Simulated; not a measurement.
The gradient vanishes at this geometry of SiF2Cl2 (point group C2v).

```xyz
5

Si     0.0568     0.0568     0.0075
F      1.2497     0.3117    -0.9866
F      0.1691     1.1070     1.1740
Cl    -1.6834     0.3219    -0.9604
Cl     0.2079    -1.7974     0.7656
```
Charge 0, spin multiplicity 1.

A frequency calculation with frozen-core MP2/def2-TZVP, restricted follows. What does it show?

Minimum. Modes (cm⁻¹): 174, 207, 278, 314, 323, 526 (the lowest ones).
